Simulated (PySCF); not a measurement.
All of these have the formula C6H6O2. Method: TDDFT CAM-B3LYP/def2-SVPD, vertical, gas phase, core orbitals frozen in the response in PySCF 2.14.0, density-fitted response routines. Geometries: GFN2-xTB; one conformer of each isolated species. Triplets are in the Tamm–Dancoff approximation.

A. `C=C=C=C(C)C(=O)O`
B. `C#C/C=C\OCC=O`
C. `O=COC1=CC=CC1`

Lowest singlet levels (six at most, fewer where fewer were computed) with oscillator strengths:

1. 256 nm (f 0.168); 217 nm (f 0.002); 204 nm (f 0.063); 201 nm (f 0.000); 183 nm (f 0.021); 178 nm (f 0.045); T1 2.96 eV
2. 336 nm (f 0.000); 257 nm (f 0.638); 244 nm (f 0.000); 208 nm (f 0.000); 185 nm (f 0.040); 183 nm (f 0.008); T1 2.43 eV
3. 289 nm (f 0.000); 234 nm (f 0.288); 221 nm (f 0.000); 214 nm (f 0.117); 210 nm (f 0.003); 189 nm (f 0.004); T1 3.31 eV

Task: Match each spectrum to its molecule.

Result: 1 = C, 2 = A, 3 = B.
- A: S1 at 3.69 eV, HOMO-1→LUMO (95%); Löwdin shares by element: HOMO carbon 78% or more (atoms not listed hold the other 22%); LUMO carbon 69% or more (atoms not listed hold the other 31%); HOMO -8.42 and LUMO -1.41 eV; point group Cs, 3 of its 6 listed states under f = 0.0005.
- B: S1 at 4.29 eV, HOMO-2→LUMO (54%), HOMO-1→LUMO (25%), HOMO-2→LUMO+1 (13%); Löwdin shares by element: HOMO carbon 76% or more (atoms not listed hold the other 24%); LUMO carbon 48% or more, oxygen 24% or more (atoms not listed hold the other 28%); HOMO -7.97 and LUMO -0.24 eV.
- C: S1 at 4.84 eV, HOMO→LUMO (95%); Löwdin shares by element: HOMO carbon 77% or more (atoms not listed hold the other 23%); LUMO carbon 54% or more (atoms not listed hold the other 46%); HOMO -7.60 and LUMO 0.12 eV; point group Cs, 1 of its 6 listed states under f = 0.0005.

Timing: 3 timed runs behind this (TDDFT CAM-B3LYP/def2-SVPD; inputs of 14 atoms) needed 41 to 75 s of wall time each, on one thread (processor not recorded).
